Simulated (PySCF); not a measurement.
## Frontier levels across methods

Species: C₃H₇BrOSi.
Geometry (PBE0-D3(BJ)/def2-SVP, Å), atoms numbered from 1 in this order:
```
atom  x, y, z in Å
Br1    2.944   -0.630    2.502
Si2    1.951    0.327    0.776
O3     0.321    0.091    0.983
C4    -0.617    0.453    0.020
C5    -1.848   -0.378   -0.069
C6    -0.821   -0.435   -1.171
H7     2.437   -0.324   -0.471
H8     2.290    1.777    0.786
H9    -0.718    1.537   -0.121
H10   -2.802    0.120   -0.257
H11   -1.895   -1.230    0.613
H12   -0.200   -1.333   -1.226
H13   -1.050    0.023   -2.137
```

Basis pcSseg-1 throughout (PySCF), one geometry. One conformer (not necessarily the lowest) at the PBE0-D3(BJ)/def2-SVP geometry, without solvent, vibrations or thermal averaging. The calculation is non-relativistic, for bromine too.

**Question.** How do the orbital energies, the gap and the dipole change with the method?

**Answer.** 
| method | kind | HOMO (eV) | LUMO (eV) | gap (eV) | μ (D) | SCF cycles |
| --- | --- | --- | --- | --- | --- | --- |
| B97-D | GGA | -6.50 | -0.53 | 5.97 | 2.37 | 13 |
| KT2 | GGA | -6.57 | -0.82 | 5.76 | 2.27 | 13 |
| KT3 | GGA | -6.58 | -0.65 | 5.93 | 2.24 | 13 |
| B97-2 | global hybrid | -7.64 | 0.22 | 7.86 | 2.49 | 12 |
| B3LYP | global hybrid | -7.66 | 0.04 | 7.71 | 2.41 | 12 |
| PBE0 | global hybrid | -7.91 | 0.22 | 8.13 | 2.49 | 11 |
| mPW1PW91 | global hybrid | -7.95 | 0.23 | 8.17 | 2.52 | 11 |
| BHandHLYP | global hybrid | -9.20 | 1.22 | 10.42 | 2.60 | 11 |
| CAM-B3LYP | range-separated hybrid | -9.31 | 1.32 | 10.63 | 2.51 | 11 |
| wB97X-D | range-separated hybrid | -9.82 | 1.99 | 11.81 | 2.57 | 12 |
| LC-wPBE | range-separated hybrid | -10.70 | 2.47 | 13.17 | 2.66 | 12 |

The HOMO spans 4.20 eV, from B97-D down to LC-wPBE, and the gap runs from 5.76 eV (KT2) to 13.17 eV (LC-wPBE). Over the methods B97-D (0 %), KT2 (0 %), KT3 (0 %), B97-2 (21 %), B3LYP (20 %), PBE0 (25 %), mPW1PW91 (25 %), BHandHLYP (50 %), a straight line through the gap against the share of exact exchange rises by 0.91 eV for each 10 % (correlation coefficient 0.999). The dipole ranges from 2.24 D (KT3) to 2.66 D (LC-wPBE). This basis has no diffuse functions.

The vertical ΔSCF ionisation energy at B3LYP/def2-SVPD is 9.77 eV; −ε(HOMO) comes closest to it with wB97X-D (9.82 eV).

Run times: 12 timed runs behind this (inputs of 13 atoms) took 18 s to 1.9 min of wall time each (median 29 s), on one thread of Arm Neoverse N1 (where recorded). Of these: BHandHLYP/pcSseg-1 NMR shielding, 18 s; wB97X-D/pcSseg-1 NMR shielding, 26 s; LC-wPBE/pcSseg-1 NMR shielding, 28 s; B3LYP/pcSseg-1 NMR shielding, 30 s; KT3/pcSseg-1 NMR shielding, 40 s; TDDFT B3LYP/def2-SVPD, 1.9 min. Each time covers all that its run computed. Some hosts were shared with other jobs.
